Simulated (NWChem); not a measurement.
|  | SMILES | formula | geometry optimised at |
|---|---|---|---|
| A | [SiH][SiH3] | Si2H4, singlet | PBE0/def2-SVP |
| B | [Br][Sn][NH2] | SnNH2Br, singlet | PBE0/def2-SVP |
| C | [F][Ag] | AgF | PBE0-D3(BJ)/def2-TZVP |
| D | [Si](N)Br | SiNH2Br, singlet | PBE0/def2-SVP |

Task: Rank by lowest singlet excitation energy, lowest first, as NWChem gives it at CAM-B3LYP/def2-SVPD, TDA; def2 core potentials past Kr. Flexible species stand in one conformer each, which need not be the lowest.

Result: A (1.96 eV), C (3.55 eV), B (4.27 eV), D (4.57 eV)
